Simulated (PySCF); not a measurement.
Isomers of C4H13NSi3, mass 159.036 u with the commonest isotopes. Level of theory: PBE0/pcSseg-1 in PySCF (dipole) on a GFN2-xTB geometry, gas phase. One conformer each, none proved a minimum here; rigid rotors.

Question: Order these by dipole moment, smallest first.
A. `[CH2:1]=[C:2]([CH3:3])[Si@@H:4]1[NH:5][SiH2:6][CH2:7][SiH2:8]1` with C1–C2–Si4–N5 -131°, C2–Si4–N5–Si6 -113°, Si4–N5–Si6–C7 -17°, N5–Si6–C7–Si8 20°, Si6–C7–Si8–Si4 -16°
B. `[SiH3:1]/[CH:2]=[CH:3]/[Si@H:4]1[CH2:5][CH2:6][SiH2:7][NH:8]1` with C2–C3–Si4–C5 -76°, C3–Si4–C5–C6 145°, Si4–C5–C6–Si7 -37°, C5–C6–Si7–N8 29°, C6–Si7–N8–Si4 -9°
C. `[CH2:1]=[CH:2][C@@H:3]1[CH2:4][Si@H:5]1[N:6]([SiH3:7])[SiH3:8]` with C1–C2–C3–C4 24°, C4–Si5–N6–Si7 96°
D. `[NH2:1][CH2:2][C:3]1=[CH:4][SiH2:5][C:6]1([SiH3:7])[SiH3:8]` with H–N1–C2–C3 63° and -55°, N1–C2–C3–C4 88°

Answer: B (0.15 D), A (0.42 D), C (1.13 D), D (1.27 D).

Question: Order these by radius of gyration √(Σ m r²/M), smallest first.
A. `[NH2:1][CH2:2][C:3]1=[CH:4][SiH2:5][C:6]1([SiH3:7])[SiH3:8]` with H–N1–C2–C3 63° and -55°, N1–C2–C3–C4 88°
B. `[CH2:1]=[C:2]([CH3:3])[Si@@H:4]1[NH:5][SiH2:6][CH2:7][SiH2:8]1` with C1–C2–Si4–N5 -131°, C2–Si4–N5–Si6 -113°, Si4–N5–Si6–C7 -17°, N5–Si6–C7–Si8 20°, Si6–C7–Si8–Si4 -16°
C. `[CH2:1]=[CH:2][C@@H:3]1[CH2:4][Si@H:5]1[N:6]([SiH3:7])[SiH3:8]` with C1–C2–C3–C4 24°, C4–Si5–N6–Si7 96°
D. `[SiH3:1]/[CH:2]=[CH:3]/[Si@H:4]1[CH2:5][CH2:6][SiH2:7][NH:8]1` with C2–C3–Si4–C5 -76°, C3–Si4–C5–C6 145°, Si4–C5–C6–Si7 -37°, C5–C6–Si7–N8 29°, C6–Si7–N8–Si4 -9°

Answer: A (2.143 Å), B (2.249 Å), C (2.450 Å), D (2.644 Å).

Question: Order these by rotational constant A, largest first.
A. `[CH2:1]=[CH:2][C@@H:3]1[CH2:4][Si@H:5]1[N:6]([SiH3:7])[SiH3:8]` with C1–C2–C3–C4 24°, C4–Si5–N6–Si7 96°
B. `[CH2:1]=[C:2]([CH3:3])[Si@@H:4]1[NH:5][SiH2:6][CH2:7][SiH2:8]1` with C1–C2–Si4–N5 -131°, C2–Si4–N5–Si6 -113°, Si4–N5–Si6–C7 -17°, N5–Si6–C7–Si8 20°, Si6–C7–Si8–Si4 -16°
C. `[NH2:1][CH2:2][C:3]1=[CH:4][SiH2:5][C:6]1([SiH3:7])[SiH3:8]` with H–N1–C2–C3 63° and -55°, N1–C2–C3–C4 88°
D. `[SiH3:1]/[CH:2]=[CH:3]/[Si@H:4]1[CH2:5][CH2:6][SiH2:7][NH:8]1` with C2–C3–Si4–C5 -76°, C3–Si4–C5–C6 145°, Si4–C5–C6–Si7 -37°, C5–C6–Si7–N8 29°, C6–Si7–N8–Si4 -9°

Answer: D (2492 MHz), A (2232 MHz), B (1878 MHz), C (1250 MHz).

| SMILES | point group | Ia (u·Å²) | Ib (u·Å²) | Ic (u·Å²) | κ | μa (D) | μb (D) | μc (D) |
| --- | --- | --- | --- | --- | --- | --- | --- | --- |
| C=C(C)[Si@@H]1N[SiH2]C[SiH2]1 | C1 | 269.13 | 621.01 | 718.86 | -0.81 | 0.06 | 0.37 | 0.18 |
| NCC1=C[SiH2]C1([SiH3])[SiH3] | C1 | 404.32 | 495.58 | 560.80 | -0.32 | 0.64 | 0.97 | 0.52 |
| C=C[C@@H]1C[Si@H]1N([SiH3])[SiH3] | C1 | 226.43 | 773.55 | 909.98 | -0.88 | 1.11 | 0.14 | 0.15 |
| [SiH3]/C=C/[Si@H]1CC[SiH2]N1 | C1 | 202.77 | 981.98 | 1038.12 | -0.97 | 0.13 | 0.07 | 0.03 |

Run times: 4 timed runs behind this (PBE0/pcSseg-1 NMR shielding; inputs of 21 atoms) needed 48 s to 1.8 min of wall time each, on one thread of various Arm Neoverse processors (where recorded). Some hosts were shared with other jobs, which can slow a run.
